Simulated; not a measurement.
Consider the ligand exchange at the Si–N bond: `BN([SiH2]C)[SiH](C)C` + HBr → `C[SiH](C)Br` + `BN[SiH2]C`.

Computed with an electronic-structure code on PBE0-D4/def2-TZVP structures; ΔE is electronic, products minus reactants. CBS: MP2 limit from def2 TZ/QZ plus the TZ coupled-cluster correction, frozen cores. This one scheme is used for every species. DFT in def2-TZVPP. For Br outer-core shells are correlated without core-valence functions, which leaves a few kJ/mol of doubt a bond. Scalar relativity is left out up to krypton. One conformer a species, not always the lowest.

```json
{"level": "PBE-D4", "ΔE (kJ/mol)": "-56.4"}
{"level": "r2SCAN0-D4", "ΔE (kJ/mol)": "-57.8"}
{"level": "LC-ωPBE", "ΔE (kJ/mol)": "-62.5"}
{"level": "RPA@PBE/def2-TZVPP", "ΔE (kJ/mol)": "-44.1"}
{"level": "CCSD(T)/def2-SVP", "ΔE (kJ/mol)": "-46.2"}
{"level": "HF/def2-TZVPP", "ΔE (kJ/mol)": "-71.5"}
{"level": "CCSD(T)/def2-TZVPP", "ΔE (kJ/mol)": "-48.3"}
{"level": "HF/CBS(def2)", "ΔE (kJ/mol)": "-70.1"}
```

Problem. What does CCSD(T)/CBS give? (Estimate.)

Solution. Computed: -53.6 kJ/mol. The listed levels differ from it by -2.8, -4.2, -8.9, 9.5, 7.4, -17.9, 5.3, -16.5 kJ/mol.

Largest T1 diagnostic among the species: 0.012.

Leaving LDA and LC-ωPBE aside and taking each functional with its dispersion term where it has one, the values, not all of them listed here, spread over 12.5 kJ/mol, from B2PLYP to BLYP-D4. LDA lies +15.4 kJ/mol from PBE without D4. At CCSD(T), def2-SVP lies +7.3 kJ/mol from the extrapolated value and def2-TZVPP +5.3 kJ/mol. The D4 term adds +17.3 kJ/mol with B3LYP and +10.6 kJ/mol with PBE0; it sums over pairs of atoms, weighted by their polarisabilities, and B3LYP, whose exchange is more repulsive, gets the larger term.

B3LYP here is the variant with VWN-RPA as its local correlation; programs differ in this.

CCSD(T)/CBS has its own doubt, a few kJ/mol and more with outer-core shells, so smaller differences from it don't rank the levels.

Wall times of runs on species here (2 to 21 atoms): BLYP-D4/def2-TZVPP single point (4 runs), 0.44 to 11 s each on 2 to 4 threads, plus one NVIDIA H100 GPU for one of the runs; PBE0-D4/def2-TZVP vibrational analysis (3 runs), 3.5 s to 3.8 min each on 2 to 4 threads. They ran on AMD EPYC 7R13 or Intel Xeon at 2.6 GHz (where recorded). Some hosts and some GPUs were shared, so the times are rough. The program was a development build.
